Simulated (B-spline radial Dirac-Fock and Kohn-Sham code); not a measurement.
Rf⁵⁹⁺: K-LL lines in intermediate coupling

System: the Rf⁵⁹⁺ ion in the configuration [Kr] 4d9 (predicted ground configuration).

Calculated with a radial atomic solver, using relaxed Dirac-Fock hole states (ΔSCF) with Breit and QED corrections and a finite nucleus. The two-hole levels come from diagonalising the Coulomb interaction among the jj configurations; intensities are independent-particle Coulomb rates. Kinetic energies are from the vacuum level. No correlation. Open outer shells are spectators and are not coupled to the holes. The rates lack the Breit term, which in heavy atoms raises K-L1L1 and K-L1L2. Labels follow the leading weight; the literature often keeps the label of the LS limit.

| kinetic energy (eV) | J | leading jj holes (weight) | leading LS term (weight) |
| --- | --- | --- | --- |
| 91088.1 | 0 | L1L1 (1.00) | ¹S0 (1.00) |
| 92087.7 | 1 | L1L2 (1.00) | ³P1 (0.65) |
| 92151.0 | 0 | L1L2 (1.00) | ³P0 (1.00) |
| 92952.7 | 0 | L2L2 (1.00) | ³P0 (0.66) |
| 99194.0 | 1 | L1L3 (1.00) | ¹P1 (0.65) |
| 99324.5 | 2 | L1L3 (1.00) | ³P2 (1.00) |
| 100188.3 | 2 | L2L3 (1.00) | ¹D2 (0.67) |
| 100223.9 | 1 | L2L3 (1.00) | ³P1 (1.00) |
| 107285.2 | 0 | L3L3 (1.00) | ¹S0 (0.66) |
| 107361.4 | 2 | L3L3 (1.00) | ³P2 (0.67) |

The intensity is shared as follows: 92087.7 eV 29.1 %, 100188.3 eV 24.9 %, 91088.1 eV 19.1 %, 99194.0 eV 8.8 %, 92151.0 eV 6.1 %, 107361.4 eV 6.0 %, 99324.5 eV 3.2 %, 92952.7 eV 2.1 %, 107285.2 eV 0.5 %, 100223.9 eV 0.3 %.

The strongest line, by its leading LS label ³P1, lies at 92087.7 eV. The mean weight of the leading component is 1.00 in jj and 0.80 in LS coupling, so jj labels describe these levels better.
